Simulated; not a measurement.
Results of a calculation; reference values are marked as such.
Fractional charge and spin in the 7s shell of rutherfordium: the spin-up occupation runs from 0 to 1 and the spin-down occupation from 0 to 1; the fullest corner is Rf+, [Rn] 5f14 6d(up 0.5, down 0.5) 7s(up 1, down 1). Code: a radial shooting solver on a logarithmic mesh with Libxc functionals. Model: scalar-relativistic Kohn-Sham, SCAN, spin-polarised, spherical densities, finite nucleus; meta-GGA in the generalised Kohn-Sham scheme; Fermi nuclear charge, rms radius of each element as measured or else 0.836 A^(1/3) + 0.57 fm. Energy (eV) minus the two flat planes that join the four corners (they meet along the diagonal where the two added fractions sum to one electron); zero is where a piecewise linear energy would lie.

down \ up,0,0.25,0.5,0.75,1
0,0.000,-0.585,-0.774,-0.587,0.000
0.25,-0.585,-0.662,-0.350,0.334,-0.539
0.5,-0.774,-0.350,0.460,-0.317,-0.710
0.75,-0.587,0.334,-0.317,-0.615,-0.538
1,0.000,-0.539,-0.710,-0.538,0.000

Corners above the fullest one (they belong to Rf2+ and the next ion): (up 1, down 0) 15.641 eV, (up 0, down 1) 15.641 eV, (up 0, down 0) 39.088 eV. With half an added electron in each spin the energy lies 0.460 eV from the planes, and with half an added electron in spin up alone -0.774 eV. The planes are only a guide here: the flat-plane condition holds for ground states with one frontier orbital, while this shell lies below other occupied shells, so the corners above the fullest one are inner-hole states and not the ground states of those ions.

Timing: 15 timed runs behind this took 0.28 to 0.31 s of wall time each (median 0.29 s), on one thread (processor not recorded).
